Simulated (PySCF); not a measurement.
C₆H₄F₄.
SMILES with atom numbers: `[F:1][C:2]1=[CH:3][CH2:4][C@@H:5]1[C:6]([F:7])=[C:8]([F:9])[F:10]` (hydrogens: H11 on C3; H12, H13 on C4; H14 on C5)

Geometry (PBE0-D3(BJ)/def2-SVP, Å), atoms numbered from 1 in this order:
```
atom  x, y, z in Å
F1    -1.0767    2.3258    0.4973
C2    -1.1195    1.0865    0.0624
C3    -2.0991    0.2070   -0.1566
C4    -1.1116   -0.8564   -0.5876
C5     0.0235    0.2085   -0.3712
C6     1.0672   -0.1169    0.6265
F7     0.6273   -0.4898    1.8320
C8     2.3839   -0.0820    0.4176
F9     2.9229    0.2677   -0.7277
F10    3.2848   -0.3916    1.3124
H11   -3.1847    0.2299   -0.0726
H12   -1.0286   -1.7182    0.0926
H13   -1.1962   -1.2157   -1.6257
H14    0.5009    0.5275   -1.3098
```

Level: CAM-B3LYP/def2-SVPD in PySCF, non-relativistic, on one gas-phase PBE0-D3(BJ)/def2-SVP geometry that isn't relaxed in the solvent. The solvent is an IEF-PCM continuum (Bondi radii, 1.10 Å for H, scaled by 1.2), and excitations are vertical TDDFT with non-equilibrium linear response and a frozen core. The model holds no explicit solvent molecules, cavitation or dispersion.

Gas-phase singlets (H = HOMO, L = LUMO):

```json
{"state": "S1", "E (eV)": "6.493", "λ (nm)": "191", "f": "0.008", "leading configuration": "H→L 78%"}
{"state": "S2", "E (eV)": "7.023", "λ (nm)": "177", "f": "0.142", "leading configuration": "H-1→L 58%"}
{"state": "S3", "E (eV)": "7.117", "λ (nm)": "174", "f": "0.098", "leading configuration": "H→L+1 56%"}
{"state": "S4", "E (eV)": "7.241", "λ (nm)": "171", "f": "0.009", "leading configuration": "H→L+2 31%"}
{"state": "S5", "E (eV)": "7.346", "λ (nm)": "169", "f": "0.081", "leading configuration": "H-1→L+2 30%"}
```

Question: What are the lowest 5 singlets in chloroform (ε = 4.711)?

Answer: 
| state | E (eV) | λ (nm) | f | leading configuration | change by rank (eV) |
| --- | --- | --- | --- | --- | --- |
| S1 | 6.455 | 192 | 0.011 | H→L 70% | -0.038 |
| S2 | 6.927 | 179 | 0.208 | H-1→L 48% | -0.096 |
| S3 | 7.077 | 175 | 0.213 | H→L+1 58% | -0.040 |
| S4 | 7.226 | 172 | 0.017 | H→L+2 24% | -0.015 |
| S5 | 7.268 | 171 | 0.052 | H-1→L+2 40% | -0.078 |

Question: How do the frontier levels move from gas to chloroform?

Answer: 
```json
{"orbital": "LUMO+2", "gas (eV)": "1.46", "solvent (eV)": "1.61", "change (eV)": "+0.15"}
{"orbital": "LUMO+1", "gas (eV)": "1.18", "solvent (eV)": "1.35", "change (eV)": "+0.17"}
{"orbital": "LUMO", "gas (eV)": "0.92", "solvent (eV)": "1.03", "change (eV)": "+0.11"}
{"orbital": "HOMO", "gas (eV)": "-8.75", "solvent (eV)": "-8.62", "change (eV)": "+0.13"}
{"orbital": "HOMO-1", "gas (eV)": "-8.99", "solvent (eV)": "-8.83", "change (eV)": "+0.16"}
{"orbital": "HOMO-2", "gas (eV)": "-11.74", "solvent (eV)": "-11.52", "change (eV)": "+0.22"}
{"orbital": "HOMO-3", "gas (eV)": "-12.25", "solvent (eV)": "-12.05", "change (eV)": "+0.20"}
```

The HOMO–LUMO gap goes from 9.66 to 9.65 eV. Rows go by rank; for HOMO-1 and HOMO the atom shares or the degeneracy differ between the runs, so the row needn't follow one orbital.

Time and hardware: of two timed runs behind this (TDDFT CAM-B3LYP/def2-SVPD; inputs of 14 atoms), the shorter took 48 s of wall time and the longer 64 s, on one thread of Arm Neoverse V2. The hosts were shared, so the times are rough.
